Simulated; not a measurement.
All-electron atom: the berkelium ion Bk+ in [Rn] 5f9 6f1 (not the ground configuration). Calculated with a radial shooting solver on a logarithmic mesh with Libxc functionals: scalar-relativistic Kohn-Sham, revPBE, spin-polarised, spherical densities, point nucleus; open shells are filled with parallel spins first (spin-orbit coupling, left out, can overturn this in heavy ions).

Unscreened Slater integrals over Kohn-Sham orbitals (cm^-1). They are taken over the spin-up orbitals. Empty in this configuration: 7s.

\begin{tabular}{lr}
integral & value \\ \hline
F0(6f,6f) & 23132 \\
F2(6f,6f) & 13299 \\
F4(6f,6f) & 9026.5 \\
F6(6f,6f) & 6735.4 \\
F0(6f,5f) & 28682 \\
F2(6f,5f) & 1436.6 \\
F4(6f,5f) & 331.22 \\
F6(6f,5f) & 176.38 \\
G0(6f,5f) & 254.52 \\
G2(6f,5f) & 243.42 \\
G4(6f,5f) & 177.69 \\
G6(6f,5f) & 135.16 \\
F0(6f,6p) & 28572 \\
F2(6f,6p) & 2217.1 \\
G2(6f,6p) & 118.29 \\
G4(6f,6p) & 102.07 \\
F0(6f,6s) & 28642 \\
G3(6f,6s) & 99.604 \\
F0(6f,7s) & 28170 \\
G3(6f,7s) & 2542.9 \\
F0(5f,5f) & 166330 \\
F2(5f,5f) & 81466 \\
F4(5f,5f) & 52807 \\
F6(5f,5f) & 38634 \\
F0(5f,6p) & 133590 \\
F2(5f,6p) & 59150 \\
G2(5f,6p) & 39879 \\
G4(5f,6p) & 29157 \\
F0(5f,6s) & 155080 \\
G3(5f,6s) & 49150 \\
F0(5f,7s) & 73221 \\
G3(5f,7s) & 4708.3 \\
F0(6p,6p) & 118990 \\
F2(6p,6p) & 64986 \\
F0(6p,6s) & 130840 \\
G1(6p,6s) & 80043 \\
F0(6p,7s) & 70769 \\
G1(6p,7s) & 7753.4 \\
F0(6s,6s) & 149010 \\
F0(6s,7s) & 72624 \\
G0(6s,7s) & 3033.6 \\
F0(7s,7s) & 58045 \\
\end{tabular}

Derived for the open shells (J is the average intra-shell exchange parameter used in DFT+U). 5f: F4/F2 = 0.648, F6/F2 = 0.474, J = (286 F2 + 195 F4 + 250 F6)/6435 = 6722 cm^-1. 6f: F4/F2 = 0.679, F6/F2 = 0.506, J = (286 F2 + 195 F4 + 250 F6)/6435 = 1126 cm^-1.

Cost: the run behind this needed 0.61 s of wall time on one thread (processor not recorded).
